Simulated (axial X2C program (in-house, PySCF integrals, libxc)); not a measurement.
Results of a calculation; reference values are marked as such.
# RgH: input and output

Program: an in-house relativistic program for diatomic molecules.

Input file and command:
```json
{"zs": [111, 1], "q": 0, "bas": ["dyall-v2z", "dyall-v2z"], "levels": ["PBE0", "HF", "PBE50", "BHandHLYP"], "cc": false, "r0": 1.53, "npts": 10, "nst": 2, "ntry": 6}
```
```bash
python so2c.py task.json out
```

Keys: zs atomic numbers; q charge; bas basis sets; levels methods; cc coupled cluster on or off; r0 starting distance in Å; npts points on the curve; nst determinants followed; ntry starts of the search. HF also brings MP2.

Output of the PBE50 step, without spin–orbit coupling, at R = 1.539 Å for the state M_S = 0, Λ = 0. It starts from PBE0 orbitals of this distance.

```
spin-free X2C-1e  PBE50
basis functions 173  fitting functions 924  grid points 5063
iter        total energy     max residual
   1     -45889.494731903     1.09e+00
   2     -45889.500161488     1.13e-02
   3     -45889.500039190     6.96e-03
   4     -45889.500469530     5.37e-04
   5     -45889.500471030     3.94e-04
   6     -45889.500473154     9.42e-05
   7     -45889.500473306     4.40e-05
   8     -45889.500473343     9.35e-06
   9     -45889.500473348     2.20e-06
  10     -45889.500473349     3.30e-07
converged
one-electron -61807.06706328  Coulomb 16581.83367389  exact exchange -345.21091167  xc functional -357.22294969  nuclear repulsion 38.16677740
```
Energies are in hartree; totals compare only within one Hamiltonian and basis.

The calculation behind this (2 atoms in its input) took 3.3 s (wall time) on one thread of Intel Xeon at 2.3 GHz. The host was shared, so the time is rough.
